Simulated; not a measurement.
Values are calculated unless marked as measured or tabulated.
Problem. Coulomb parameter of the 5f shell of the fermium ion Fm2+ in the model configuration [Rn] 5f10.5 7s1.5, as a second difference U = [E(n + 0.5) + E(n - 0.5) - 2 E(n)] / (0.5)^2 with all orbitals relaxed. "Bare": the charge of the atom changes with n. "Screened": the 7s shell takes up the change at fixed total charge, which measures U(5f,5f) + U(7s,7s) - 2 U(5f,7s). Code: a radial shooting solver on a logarithmic mesh with Libxc functionals. Model: scalar-relativistic Kohn-Sham, LDA (Slater exchange, Perdew-Wang correlation), spin-unpolarised, spherical densities, finite nucleus; Fermi nuclear charge, rms radius 5.89 fm (estimated from 0.836 A^(1/3) + 0.57 fm). Estimate both.

Solution. U(bare) = 15.372 eV, U(screened by 7s) = 4.927 eV, against the Slater integral F0(5f,5f) = 23.628 eV with frozen orbitals.

Timing: 5 timed runs behind this took 0.23 to 0.24 s of wall time each (median 0.23 s), on one thread (processor not recorded).
